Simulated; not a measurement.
Molecular dynamics of ClGaH6Si

Input:

```yaml
crystal:
  periodic: [false, false, false]
  atoms:
    - { symbol: Ga, position_ang: [-0.10925, -0.304553, -0.001712] }
    - { symbol: Cl, position_ang: [0.227414, 0.523723, 2.38968] }
    - { symbol: H, position_ang: [1.211795, 0.126199, -0.725396] }
    - { symbol: H, position_ang: [-1.618229, 0.011659, -0.276501] }
    - { symbol: Si, position_ang: [0.14838, -2.676104, 0.911602] }
    - { symbol: H, position_ang: [-0.17966, -3.305178, -0.416937] }
    - { symbol: H, position_ang: [1.529928, -3.105305, 1.295114] }
    - { symbol: H, position_ang: [-0.836542, -3.201645, 1.910423] }
    - { symbol: H, position_ang: [0.191566, -0.892197, 1.819027] }
basis:
  gaussian: { orbitals: def2-mTZVP }
hamiltonian:
  xc: pbe
  dispersion: d4
md:
  timestep: 0.5
  n_steps: 200
  ensemble: nve
  temperature: 300.0
  initial_velocities: maxwell_boltzmann
  seed: 2741
```

Run as:

```bash
$ dft run input.yaml --threads 2 --pin off --max-ram 3072MiB --backend cpu --events-out ev --progress --plain --runs-dir out
```

It starts at the highest image of a converged band. Of that band: Neighbouring images differ by up to 1.2 eV, so the band resolves the path poorly. A vibrational analysis at the climbing image gives one clearly imaginary mode, 495i cm⁻¹: a first-order saddle point.

Output, in part (step lines, the closing report, with atoms numbered from 0):

```
md step     0: t =     0.00 fs  T =   300.0 K  F+E_penalty+E_count = -72858.04696044 eV  E_kin = 0.271446 eV  conserved = -72857.77551445 eV  (27 SCF iters)
md step     1: t =     0.50 fs  T =   297.7 K  F+E_penalty+E_count = -72858.04487649 eV  E_kin = 0.269370 eV  conserved = -72857.77550645 eV  (30 SCF iters)
md step     2: t =     1.00 fs  T =   291.2 K  F+E_penalty+E_count = -72858.03892811 eV  E_kin = 0.263452 eV  conserved = -72857.77547636 eV  (30 SCF iters)
md step     3: t =     1.50 fs  T =   280.9 K  F+E_penalty+E_count = -72858.02960761 eV  E_kin = 0.254178 eV  conserved = -72857.77542928 eV  (30 SCF iters)
md step     4: t =     2.00 fs  T =   267.8 K  F+E_penalty+E_count = -72858.01767792 eV  E_kin = 0.242306 eV  conserved = -72857.77537170 eV  (30 SCF iters)
md step     5: t =     2.50 fs  T =   252.8 K  F+E_penalty+E_count = -72858.00406973 eV  E_kin = 0.228759 eV  conserved = -72857.77531069 eV  (30 SCF iters)
md step     6: t =     3.00 fs  T =   237.1 K  F+E_penalty+E_count = -72857.98976978 eV  E_kin = 0.214517 eV  conserved = -72857.77525282 eV  (29 SCF iters)
md step     7: t =     3.50 fs  T =   221.6 K  F+E_penalty+E_count = -72857.97571490 eV  E_kin = 0.200511 eV  conserved = -72857.77520372 eV  (29 SCF iters)
[... lines left out ...]
Total energy: -72859.26236435 eV, -2677.5285061080 hartree
Atom 0 at    -0.125335     0.071683     0.086549 Å, force     0.315777    -0.293073    -0.821741 eV/Å
Atom 1 at     0.104489     0.678425     2.089879 Å, force     0.096932     0.303378     1.191162 eV/Å
Atom 2 at     1.204700    -0.076217    -0.688389 Å, force     0.316828    -0.032493    -0.191957 eV/Å
Atom 3 at    -1.550742    -0.012977    -0.445984 Å, force    -0.689527    -0.082538    -0.192062 eV/Å
Atom 4 at     0.317099    -3.651535     1.083257 Å, force     0.623889    -0.052335     0.166498 eV/Å
Atom 5 at     0.140128    -2.385735     0.252170 Å, force    -0.098496    -0.167977     0.238299 eV/Å
Atom 6 at    -0.141952    -4.834378     0.269590 Å, force     0.130996     0.207835     0.090460 eV/Å
Atom 7 at    -0.405302    -3.607795     2.386566 Å, force    -0.262969     0.151473    -0.102498 eV/Å
Atom 8 at     1.786868    -3.736561     1.487731 Å, force    -0.433429    -0.034269    -0.378160 eV/Å
Dipole moment:    -0.051401    -0.329608    -0.287206 e Å
```

The steps, from the saved trajectory:

| time (fs) | T (K) | potential energy less start (eV) | conserved less start (meV/atom) |
| --- | --- | --- | --- |
| 0 | 300 | 0.000 | 0.00 |
| 3 | 237 | 0.057 | 0.03 |
| 6 | 170 | 0.118 | 0.04 |
| 9 | 144 | 0.141 | 0.02 |
| 12 | 94 | 0.187 | 0.04 |
| 15 | 117 | 0.166 | 0.03 |
| 18 | 165 | 0.122 | 0.02 |
| 21 | 171 | 0.117 | 0.03 |
| 24 | 198 | 0.092 | 0.02 |
| 27 | 207 | 0.084 | 0.02 |
| 30 | 198 | 0.093 | 0.04 |
| 33 | 234 | 0.060 | 0.03 |
| 36 | 295 | 0.004 | 0.03 |
| 39 | 366 | -0.060 | 0.03 |
| 42 | 466 | -0.150 | 0.03 |
| 45 | 572 | -0.246 | 0.02 |
| 48 | 664 | -0.329 | 0.04 |
| 51 | 804 | -0.456 | 0.02 |
| 54 | 943 | -0.581 | 0.02 |
| 57 | 1080 | -0.706 | 0.03 |
| 60 | 1238 | -0.848 | 0.01 |
| 63 | 1326 | -0.928 | 0.02 |
| 66 | 1409 | -1.003 | 0.03 |
| 69 | 1522 | -1.105 | 0.00 |
| 72 | 1554 | -1.135 | 0.02 |
| 75 | 1566 | -1.145 | 0.02 |
| 78 | 1523 | -1.107 | 0.00 |
| 81 | 1376 | -0.973 | 0.03 |
| 84 | 1283 | -0.889 | 0.03 |
| 87 | 1267 | -0.875 | 0.03 |
| 90 | 1313 | -0.916 | 0.04 |
| 93 | 1445 | -1.035 | 0.02 |
| 96 | 1567 | -1.147 | 0.01 |
| 99 | 1627 | -1.200 | 0.02 |

The run went to its last step. The conserved energy stayed within 0.049 meV per atom of its start (net change 0.021 meV per atom), so the integration is sound. The kinetic energy rose, since the run started high on the potential surface and went downhill. It ends in pieces (ClGaH2 + H4Si), so much of that is their flight and rotation, not heat. A run of 0.1 ps of so small a system gives no equilibrium averages. The orbitals stay closed-shell, which can raise the energy where a bond breaks towards radicals; this wasn't checked here.

Between its relaxed ends the band would form Ga1–Si5, Cl2–H9 and break Si5–H9. These pairs go: Ga1–Si5 2.55 → 3.88 Å, Cl2–H9 1.53 → 4.76 Å, Si5–H9 2.00 → 1.53 Å. In the last frame they stand as before the step (other bonds may differ from the relaxed reactants and products). It ends as ClGaH2 + H4Si. Pairs count as bonded within 1.25 times the sum of covalent radii (0.12 Å more for H–H).

Last frame:

```xyz
9
Properties=species:S:1:pos:R:3
Ga -0.125 0.072 0.086
Cl 0.104 0.678 2.090
H 1.205 -0.076 -0.688
H -1.551 -0.013 -0.446
Si 0.317 -3.651 1.083
H 0.140 -2.386 0.252
H -0.142 -4.834 0.270
H -0.405 -3.608 2.387
H 1.787 -3.737 1.488
```

Time of the run: 11 min on 2 threads of Intel(R) Xeon(R) Processor @ 2.50GHz (Skylake/Cascade Lake) (shared host), peak memory 0.16 GiB.
